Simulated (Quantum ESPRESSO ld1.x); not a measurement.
One sound ld1.x (Quantum ESPRESSO 7.5) input for the copper ion Cu3+ gives E = -1649.7057 hartree in 22 iterations:

```
 &input
    zed=29.0,
    iswitch=1,
    rel=1,
    dft='PZ',
    config='[Ar] 3d8',
    prefix='ld1',
    max_out_wfc=37,
    file_charge='ld1.rho',
 /
```

Changed or added lines, one case at a time, and what came of them:

- dft='R2SCAN': refused. The program stops in set_dft_from_name with "libxc needed for this functional": this build has no Libxc.
- beta=1.0: harmless. The Broyden-type mixing copes: 10 iterations against 22, same energy.
- dft='B3LYP': silently wrong. The run ends normally but computes no exact exchange: ld1.x 7.5 accepts the name and uses a semilocal functional in its place (index line 7 12 9 7 0 0 0). The numbers are not those of the hybrid.
- dx=0.2: inaccurate. The radial step is too large to integrate the orbitals; the run ends without a warning, but the energy is off by +0.1878 hartree against the default mesh.
- config='[Ar] 3d8 3d8': refused. The program stops in el_config with "wavefunction 3D found too many times": a shell may stand twice only as spin up and down (lsd = 1) or as its two j (rel = 2, l > 0), within their capacities.
- isic=1 latt=1: refused. The program stops in ld1_readin with "isic and latter correction not allowed": the two corrections exclude each other.
- dx=0.003: refused. The program stops in do_mesh with "ndmx is too small": the mesh holds 3500 points at most, so dx, xmin and rmax must fit that.
